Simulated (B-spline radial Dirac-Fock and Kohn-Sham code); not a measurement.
Compton profile of Am⁷⁴⁺

System: the Am⁷⁴⁺ ion in the configuration [Ar] 3d3.

Calculated with a B-spline atomic structure program, using the impulse approximation on Dirac-Fock densities. pz is in atomic units of momentum; subshell profiles are per electron, for a selection of subshells; open shells are spread over both j values by their weights.

```
 pz   J total   J 2s1/2   J 2p1/2   J 3d5/2
  0    0.5110    0.0252    0.0120    0.0223
  1    0.5094    0.0251    0.0120    0.0223
1.2    0.5088    0.0251    0.0120    0.0223
1.4    0.5080    0.0250    0.0120    0.0223
1.6    0.5071    0.0250    0.0120    0.0223
1.8    0.5060    0.0249    0.0120    0.0223
  2    0.5049    0.0249    0.0120    0.0223
2.5    0.5014    0.0247    0.0120    0.0223
  3    0.4972    0.0246    0.0120    0.0222
  4    0.4865    0.0241    0.0120    0.0222
  5    0.4727    0.0235    0.0120    0.0222
  7    0.4372    0.0221    0.0120    0.0221
 10    0.3695    0.0193    0.0119    0.0214
 15    0.2546    0.0141    0.0115    0.0178
 20    0.1730   0.00918    0.0106    0.0122
 30   0.09193   0.00305   0.00795   0.00389
 40   0.05288   0.00101   0.00521   0.00104
 60   0.01989  0.000606   0.00189  8.39e-05
100  0.005010  0.000362  0.000282  1.70e-06
```

J(0) = 0.5110. The 3p3/2 subshell gives the largest part, 26 %.

Mean momentum ⟨p⟩ by subshell (a.u.): 1s1/2 119, 2s1/2 42.5, 2p1/2 54.8, 2p3/2 43.3, 3s1/2 22.2, 3p1/2 26.2, 3p3/2 22.9, 3d3/2 27.3, 3d5/2 26.3.
